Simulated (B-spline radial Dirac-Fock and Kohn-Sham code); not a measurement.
L1 emission of Rf⁶⁺

System: the Rf⁶⁺ ion, configuration 1s2 2s2 2p6 3s2 3p6 3d10 4s2 4p6 4d10 4f14 5s2 5p6 5d10 5f12 6s2 6p6 (tabulated as the ground configuration, which this calculation does not bear out).

Input of the calculation (task.json; shells as n, l, electrons):

```json
{"items": [{
  "Z": 104,
  "q": 6,
  "cfg": [[1, 0, 2], [2, 0, 2], [2, 1, 6], [3, 0, 2], [3, 1, 6], [3, 2, 10], [4, 0, 2], [4, 1, 6], [4, 2, 10], [4, 3, 14], [5, 0, 2], [5, 1, 6], [5, 2, 10], [5, 3, 12], [6, 0, 2], [6, 1, 6]],
  "A": 267,
  "rrms": 5.9532,
  "do": ["binding", "quiet", "decay"],
  "holes": ["K", "L1", "L2", "L3", "M1", "M2", "M3", "M4", "M5", "N1", "N2", "N3", "N4", "N5", "N6", "N7"]
}]}
```

Run with: `python xray_run.py task.json out`

Model: independent-particle radiative and Coulomb Auger rates from relativistic LDA hole-state orbitals, with Dirac-Fock energies. Program: an atomic code on a B-spline grid.

```
       line  multipole  energy (eV)  rate (s⁻¹)  share (%)
      L1-L3         E1       8105.4    7.93e+14       11.1
Lβ4 (L1-M2)         E1      23245.1    2.64e+15       36.9
Lβ3 (L1-M3)         E1      24945.1    1.53e+15       21.5
      L1-M4         E2      25647.9    1.58e+14       2.21
      L1-M5         E2      25960.5    2.32e+14       3.25
Lγ2 (L1-N2)         E1      28924.0    7.35e+14       10.3
Lγ3 (L1-N3)         E1      29397.4    5.35e+14       7.48
      L1-N4         E2      29734.5    2.96e+13      0.414
      L1-N5         E2      29816.5    4.79e+13      0.670
      L1-N6         E3            –    7.96e+11     0.0111
      L1-N7         E3            –    9.52e+11     0.0133
      L1-O2         E1      30524.7    2.02e+14       2.83
Lγ4 (L1-O3)         E1      30649.9    1.52e+14       2.12
      L1-O4         E2      30788.0    6.40e+12     0.0895
      L1-O5         E2      30806.7    1.05e+13      0.147
      L1-P2         E1      30937.8    4.13e+13      0.577
      L1-P3         E1      30963.1    2.96e+13      0.415
```

The listed lines hold 100.0 % of the radiative rate. A dash stands for an energy that rests on an unreliable hole state. The radiative width is 4.71 eV in the length form and 4.75 eV in the velocity form; the two differ because the transition energies are not eigenvalue differences of the potential that gave the orbitals.
